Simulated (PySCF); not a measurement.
# Electron affinity of Fr by level of theory

Fr⁻ [Rn] 7s2 (1S) → Fr [Rn] 7s1 (2S), as a difference of total energies. Calculation: PySCF 2.14, in aug-cc-pVDZ-X2C (9s8p6d1f, 70 functions); scalar relativity by spin-free X2C-1e. Correlated levels: valence: [Rn] frozen. The calculations carry no spin-orbit coupling.

| method | electron affinity (eV) |
| --- | --- |
| UHF | -0.061 |
| MP2 (valence) | 0.234 |
| SCS-MP2 (valence) | 0.293 |
| CCSD (valence) | 0.414 |

A negative affinity means that the anion lies above the atom at that level of theory.

With two correlated electrons CCSD is exact in that space.

The coupled-cluster amplitudes are large for Fr⁻ (T1 above 0.03 or a double amplitude above 0.15), so a single reference is strained.
